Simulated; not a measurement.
Rh, 45 electrons, occupied as [Kr] 4d8 5s1. Method: scalar-relativistic Kohn-Sham, PBE, spin-polarised, spherical densities, finite nucleus; open shells are filled with parallel spins first (spin-orbit coupling, left out, can overturn this in heavy ions); Fermi nuclear charge, rms radius 4.4945 fm; computed with a radial shooting solver on a logarithmic mesh with Libxc functionals.

Normalised radial functions P(r) = r R(r), r in bohr:

| r | 4d up |
|---|---|
| 0.001503 | 0.0000 |
| 0.002004 | 0.0000 |
| 0.002695 | 0.0000 |
| 0.003623 | 0.0000 |
| 0.004833 | 0.0001 |
| 0.006497 | 0.0002 |
| 0.008666 | 0.0004 |
| 0.01165 | 0.0010 |
| 0.01566 | 0.0023 |
| 0.02089 | 0.0050 |
| 0.02809 | 0.0108 |
| 0.03776 | 0.0226 |
| 0.05037 | 0.0447 |
| 0.06772 | 0.0852 |
| 0.09105 | 0.1508 |
| 0.1214 | 0.2398 |
| 0.1633 | 0.3410 |
| 0.2178 | 0.4063 |
| 0.2928 | 0.3720 |
| 0.3936 | 0.1779 |
| 0.525 | -0.1533 |
| 0.7058 | -0.5328 |
| 0.949 | -0.7918 |
| 1.266 | -0.8289 |
| 1.702 | -0.6850 |
| 2.288 | -0.4694 |
| 3.051 | -0.2747 |
| 4.103 | -0.1294 |
| 5.472 | -0.0488 |
| 7.357 | -0.0130 |
| 9.891 | -0.0021 |

4d up: eigenvalue -6.520 eV, 1 radial node at r = 0.465 bohr, <r> = 1.59 bohr, 90 % of the charge inside 2.60 bohr.

Timing: the run behind this took 0.27 s of wall time on one thread (processor not recorded).
